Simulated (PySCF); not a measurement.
Isomers of C6H6O3. Computed with TDDFT PBE0/def2-SVPD, vertical, gas phase, core orbitals frozen in the response in PySCF 2.14.0, density-fitted response routines. Geometries: GFN2-xTB; one conformer of each isolated species. Triplets are in the Tamm–Dancoff approximation.

Problem. Rank by computed lowest singlet excitation energy, highest first.
A. `O=CCC(=O)OC1=CC1`
B. `CC(=O)c1ccc(O)o1`
C. `C#C/C=C\OCOC=O`
D. `O=C1C=C(CO)C(=O)C1`
E. `C[C@H]1OC(=O)C=CC1=O`

Solution. C (5.47 eV), A (4.26 eV), B (3.99 eV), E (3.26 eV), D (3.02 eV).

```json
{"SMILES": "C#C/C=C\\OCOC=O", "S1 (eV)": "5.47", "first f ≥ 0.01 (nm)": "227", "gap (eV)": "5.98", "f (S1)": "0.069", "HOMO (eV)": "-6.78", "S1 mainly": "H-1→L (76%)"}
{"SMILES": "O=CCC(=O)OC1=CC1", "S1 (eV)": "4.26", "first f ≥ 0.01 (nm)": "253", "gap (eV)": "5.67", "f (S1)": "0.006", "HOMO (eV)": "-7.24", "S1 mainly": "H-1→L (74%)"}
{"SMILES": "CC(=O)c1ccc(O)o1", "S1 (eV)": "3.99", "first f ≥ 0.01 (nm)": "266", "gap (eV)": "5.12", "f (S1)": "0.000", "HOMO (eV)": "-6.56", "S1 mainly": "H-1→L (97%)"}
{"SMILES": "C[C@H]1OC(=O)C=CC1=O", "S1 (eV)": "3.26", "first f ≥ 0.01 (nm)": "241", "gap (eV)": "5.00", "f (S1)": "0.001", "HOMO (eV)": "-8.03", "S1 mainly": "H→L (96%)"}
{"SMILES": "O=C1C=C(CO)C(=O)C1", "S1 (eV)": "3.02", "first f ≥ 0.01 (nm)": "251", "gap (eV)": "4.74", "f (S1)": "0.000", "HOMO (eV)": "-7.59", "S1 mainly": "H→L (97%)"}
```

H and L stand for HOMO and LUMO.

- `C#C/C=C\OCOC=O`: Löwdin shares by element: HOMO carbon 79% or more (atoms not listed hold the other 21%); LUMO carbon 78% or more (atoms not listed hold the other 22%).
- `O=CCC(=O)OC1=CC1`: Löwdin shares by element: HOMO carbon 70% or more, oxygen 10% or more (atoms not listed hold the other 20%); LUMO carbon 39% or more, oxygen 35% or more (atoms not listed hold the other 26%).
- `CC(=O)c1ccc(O)o1`: Löwdin shares by element: HOMO carbon 56% or more, oxygen 13% or more (atoms not listed hold the other 32%); LUMO carbon 48% or more, oxygen 20% or more (atoms not listed hold the other 33%).
- `C[C@H]1OC(=O)C=CC1=O`: Löwdin shares by element: HOMO oxygen 57% or more, carbon 22% or more (atoms not listed hold the other 21%); LUMO carbon 56% or more, oxygen 16% or more (atoms not listed hold the other 28%).
- `O=C1C=C(CO)C(=O)C1`: Löwdin shares by element: HOMO oxygen 60% or more, carbon 19% or more (atoms not listed hold the other 20%); LUMO carbon 37% or more, oxygen 29% or more (atoms not listed hold the other 34%).

Run times: 5 timed runs behind this (TDDFT PBE0/def2-SVPD; inputs of 15 atoms) took 41 s to 1.7 min of wall time each (median 81 s), on one thread of various AMD EPYC, Arm Neoverse and Intel Xeon processors (where recorded). Some hosts were shared with other jobs.
